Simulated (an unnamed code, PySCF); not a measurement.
IIn (SMILES [In][I]), singlet, geometry from GFN2-xTB (such geometries of metal compounds can be far from the true shape) (core potentials on I, In), with bond 2-1 at 1.4 times its length. Base run: CASSCF(4,3)/def2-SVP (PySCF).

The PySCF input:
```python
from pyscf import gto, scf, mcscf
import numpy

mol = gto.M(
    atom='''
In   -0.00000000   -0.00000000   -1.44929866
I     0.00000000    0.00000000    2.45560415
''',
    basis='def2-svp',
    ecp={'I': 'def2-svp', 'In': 'def2-svp'},
    verbose=4,
)

mf = scf.RHF(mol)
mf.kernel()
mc = mcscf.CASSCF(mf, 3, 4)
mc.fix_spin_(ss=0.0)
mc.kernel()
occ = numpy.linalg.eigvalsh(mc.fcisolver.make_rdm1(mc.ci, mc.ncas, mc.nelecas))[::-1]
ss = mc.fcisolver.spin_square(mc.ci, mc.ncas, mc.nelecas)[0]
print('natural occupations', occ.round(4), ' <S^2>', round(ss, 4))
```

Programs used: unnamed code, PySCF; a row that names a program was run with it.

Each row names what was changed in the base input (with any setting that the change needs).

| change | ΔE vs base (kcal/mol) | natural occupations | <S^2> of the state | outcome |
|---|---|---|---|---|
| base | 0.000 | 2.00 1.99 0.01 | 0.00 | converged |
| orbitals = fixed (CASCI); correction = SC-NEVPT2 | (withheld) | 2.00 2.00 0.00 | 0.00 | converged |
| start = MP2 natural orbitals | -3.12 | 1.99 1.97 0.04 | 0.00 | converged |
| active space = 4 electrons, 5 orbitals | -12.86 | 1.98 1.98 0.01 0.01 0.01 | 0.00 | converged |
| conv_tol = 1e-5 | 3.59 | 2.00 2.00 0.00 | 0.00 | converged |
| active space = 6 electrons, 4 orbitals | - | - | - | not converged |
| correction = SC-NEVPT2 | -120.5 | 2.00 1.99 0.01 | 0.00 | converged |
| solver = newton | (withheld) | (withheld) | 0.00 | converged |
| active space = 4 electrons, 6 orbitals | (withheld) | (withheld) | 0.00 | converged |
| code = unnamed; correction = SC-NEVPT2, all electrons | -121.8 | - | - | converged |
| orbitals = fixed (CASCI) | 3.59 | 2.00 2.00 0.00 | 0.00 | converged |

Q: Complete the blanks.

A: 
- orbitals = fixed (CASCI); correction = SC-NEVPT2, ΔE vs base (kcal/mol): -117.9
- solver = newton, ΔE vs base (kcal/mol): 1.36
- solver = newton, natural occupations: 2.00 2.00 0.01
- active space = 4 electrons, 6 orbitals, ΔE vs base (kcal/mol): -14.46
- active space = 4 electrons, 6 orbitals, natural occupations: 1.98 1.98 0.01 0.01 0.01 0.01

Active orbitals are taken around the Fermi level unless the row says otherwise; CASSCF can end in different local minima, and two programs can end on different orbitals. State-averaged rows give the lowest state.

The unnamed code warned in this series: other orbitals give a lower active-space energy.
